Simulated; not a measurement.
A set of 12 reactions (group exchange), with CCSD(T)/CBS values in kJ/mol:

```tsv
reaction	ΔE
`CCCC(=O)N(C)C` + `CCCBr` → `CCCCCCBr` + `CN(C)C=O`	11.1
`C=CCC=C` + `ClBCl` → `C=CCB(Cl)Cl` + `C=C`	-37.3
`C[Si](N)(N)F` + `NC(N)(O)F` → `C[Si](N)(O)F` + `NC(N)(N)F`	-43.3
`PB1C[SiH]1[ZnH]` + `OCS` → `PB1C[SiH2]1` + `SC[O][ZnH]`	-33.9
`CCCC(=O)N(C)C` + `[Cl][GaH2]` → `C[CH2][GaH][Cl]` + `CC(=O)N(C)C`	-30.8
`NB[SiH](F)Cl` + `C/C(=C/F)CF` → `C/C(BN)=C\F` + `FC[SiH](F)Cl`	-46.9
`O[SiH2][SiH](O)F` + `[SiH3][SiH3]` → `O[SiH](F)[SiH2][SiH3]` + `O[SiH3]`	-11.2
`B[SiH2][GeH2][SiH3]` + `[SiH3][SiH2][SiH3]` → `[SiH3][SiH2][SiH2][SiH2][GeH2][SiH3]` + BH₃	-28.4
`C[O][Al]([CH3])[NH2]` + `F[CH](F)[GeH3]` → `C[C](F)(F)[GeH3]` + `[CH3][Al]([NH2])[OH]`	-94.0
`C#[C][Ge]([F])([F])[C]#C` + CH₄ → `C#[C][Ge]([CH3])([F])[F]` + `C#C`	10.8
`CC([SiH3])S` + `C[O][Al]([NH2])[SH]` → `[NH2][Al]([SH])[O][SiH3]` + `CC(C)S`	-188.6
`[BH2][SnH2][AlH][CH3]` + `CF` → `[BH2][SnH2][CH2]F` + `[CH3][AlH2]`	93.5
```

Program: an electronic-structure code. Geometries: PBE0-D4/def2-TZVP. ΔE: electronic, gas phase. CBS: MP2 limit from def2 TZ/QZ plus the TZ coupled-cluster correction, frozen cores. This one scheme is used for every species. Double bonds are as drawn, so ΔE can hold a change between cis and trans. Functionals use def2-TZVPP. B3LYP here is the variant with VWN-RPA as its local correlation; programs differ in this. def2 core potentials past Kr. For Br, Ga, Ge, Sn outer-core shells are correlated without core-valence functions, which leaves a few kJ/mol of doubt a bond. Scalar relativity is left out up to krypton. Each species was taken in one conformer, which may not be the lowest. Close contacts that the SMILES don't draw, and that count in the energies: Zn···S 2.78 Å in `SC[O][ZnH]`.

(1) Give the mean, mean absolute and largest difference (level minus CCSD(T)/CBS, kJ/mol) for: PBE-D4, r2SCAN-D4, ωB97X-V, ωB97M-V, PBE, B3LYP, HF/def2-TZVPP, MP2/def2-TZVPP, SCS-MP2/def2-TZVPP, CCSD/def2-TZVPP, CCSD(T)/def2-TZVPP, MP2/def2-QZVPP, HF/CBS(def2), CCSD/CBS(def2). (Best estimate.)

The largest T1 diagnostic in the set is 0.017, for `PB1C[SiH]1[ZnH]` (customary mark 0.02).

CCSD(T)/CBS is a level of theory with its own doubt, and the functionals carry their triple-zeta basis error, so these figures describe this set and don't rank the functionals.

Results:

(1) The calculation gave: 
```json
{"level": "PBE-D4", "mean": "5.1", "mean absolute": "5.3", "largest": "22.8"}
{"level": "r2SCAN-D4", "mean": "1.9", "mean absolute": "3.3", "largest": "6.6"}
{"level": "ωB97X-V", "mean": "2.4", "mean absolute": "4.0", "largest": "-8.9"}
{"level": "ωB97M-V", "mean": "1.3", "mean absolute": "3.4", "largest": "-7.6"}
{"level": "PBE", "mean": "6.4", "mean absolute": "7.1", "largest": "21.5"}
{"level": "B3LYP", "mean": "4.7", "mean absolute": "5.6", "largest": "22.7"}
{"level": "HF/def2-TZVPP", "mean": "3.9", "mean absolute": "7.3", "largest": "20.1"}
{"level": "MP2/def2-TZVPP", "mean": "-0.7", "mean absolute": "2.2", "largest": "8.1"}
{"level": "SCS-MP2/def2-TZVPP", "mean": "0.6", "mean absolute": "3.4", "largest": "9.4"}
{"level": "CCSD/def2-TZVPP", "mean": "2.0", "mean absolute": "2.9", "largest": "6.5"}
{"level": "CCSD(T)/def2-TZVPP", "mean": "1.8", "mean absolute": "2.2", "largest": "5.9"}
{"level": "MP2/def2-QZVPP", "mean": "-1.9", "mean absolute": "2.8", "largest": "-6.1"}
{"level": "HF/CBS(def2)", "mean": "3.5", "mean absolute": "7.8", "largest": "20.9"}
{"level": "CCSD/CBS(def2)", "mean": "0.3", "mean absolute": "1.1", "largest": "3.3"}
```

Wall times of runs on species here (4 to 21 atoms): PBE-D4/def2-TZVPP single point (47 runs), 0.3 to 9.5 s each on 2 to 4 threads, plus one NVIDIA H100 GPU for 4 of the runs; r2SCAN-D4/def2-TZVPP single point (47 runs), 0.6 to 12 s each on 2 to 4 threads, plus one NVIDIA H100 GPU for 4 of the runs; wB97X-V/def2-TZVPP single point (47 runs), 0.75 to 20 s each on 2 to 4 threads, plus one NVIDIA H100 GPU for 4 of the runs; CCSD(T)/def2-QZVPP single point (8 runs), 4.6 s to 6.2 min each on 2 to 4 threads, plus one NVIDIA H100 GPU for 2 of the runs; PBE0-D4/def2-TZVP relaxation (47 runs), 0.85 to 97 s each on 2 to 4 threads, plus one NVIDIA H100 GPU for 4 of the runs; PBE0-D4/def2-TZVP vibrational analysis (40 runs), 1.7 s to 5.4 min each on 2 to 4 threads, plus one NVIDIA H100 GPU for one of the runs. They ran on various AMD EPYC, Arm Neoverse and Intel Xeon processors (where recorded). Some hosts and some GPUs were shared, so the times are rough. The program was a development build.
